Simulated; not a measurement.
Results of a calculation; reference values are marked as such.
Isoelectronic series with 11 electrons, each ion in its NIST ground configuration. Code: a radial shooting solver on a logarithmic mesh with Libxc functionals. Model: Dirac Kohn-Sham, PBE, spin-unpolarised, spherical densities, finite nucleus; Fermi nuclear charge, rms radius of each element as measured or else 0.836 A^(1/3) + 0.57 fm. Total energies (hartree) and orbital eigenvalues (hartree) (* marks an orbital that is empty in some or all of the ions):

ion    configuration  E (hartree)     4s1/2*     3p3/2*     3p1/2*      3s1/2      2p3/2      2p1/2      2s1/2
La46+       [Ne] 3s1   -6396.6711  -74.73300  -130.2792  -134.4559  -138.2779  -310.0660  -325.8605  -336.9608
Nd49+       [Ne] 3s1   -7150.7959  -84.72197  -147.2397  -152.5301  -156.6422  -349.0124  -368.8772  -380.7906
Eu52+       [Ne] 3s1   -7953.3076  -95.40635  -165.2720  -171.9000  -176.3117  -390.3155  -415.0457  -427.8013
Dy55+       [Ne] 3s1   -8805.8231  -106.8053  -184.3849  -192.6086  -197.3306  -433.9889  -464.4981  -478.1299
Tm58+       [Ne] 3s1   -9710.1249  -118.9399  -204.5881  -214.7041  -219.7485  -480.0471  -517.3826  -531.9289
Hf61+       [Ne] 3s1  -10668.0704  -131.8330  -225.8918  -238.2401  -243.6181  -528.5061  -573.8658  -589.3616
Re64+       [Ne] 3s1  -11681.9636  -145.5112  -248.3068  -263.2768  -269.0025  -579.3819  -634.1356  -650.6250
Pt67+       [Ne] 3s1  -12754.1747  -160.0029  -271.8446  -289.8819  -295.9684  -632.6921  -698.4044  -715.9283
Tl70+       [Ne] 3s1  -13887.4948  -175.3406  -296.5172  -318.1318  -324.5931  -688.4549  -766.9134  -785.5156
Po73+       [Ne] 3s1  -15084.9519  -191.5599  -322.3376  -348.1128  -354.9614  -746.6894  -839.9376  -859.6557
Fr76+       [Ne] 3s1  -16349.9745  -208.7007  -349.3192  -379.9231  -387.1691  -807.4159  -917.7922  -938.6544
Th79+       [Ne] 3s1  -17686.7434  -226.8100  -377.4761  -413.6754  -421.3297  -870.6547  -1000.841  -1022.879
Np82+       [Ne] 3s1  -19100.3395  -245.9434  -406.8229  -449.5000  -457.5790  -936.4268  -1089.510  -1112.775
Cm85+       [Ne] 3s1  -20595.0312  -266.1522  -437.3757  -487.5451  -496.0418  -1004.756  -1184.288  -1208.745
Es88+       [Ne] 3s1  -22177.5632  -287.5085  -469.1506  -527.9868  -536.8966  -1075.665  -1285.761  -1311.382
No91+       [Ne] 3s1  -23854.6690  -310.0863  -502.1646  -571.0299  -580.3272  -1149.178  -1394.619  -1421.299
Db94+       [Ne] 3s1  -25634.4498  -333.9723  -536.4356  -616.9178  -626.5509  -1225.320  -1511.693  -1539.229
Hs97+       [Ne] 3s1  -27527.6905  -359.2770  -571.9815  -665.9465  -675.8478  -1304.114  -1638.004  -1666.130

Cost: 18 timed runs behind this needed 0.04 s of wall time each, on one thread (processor not recorded).
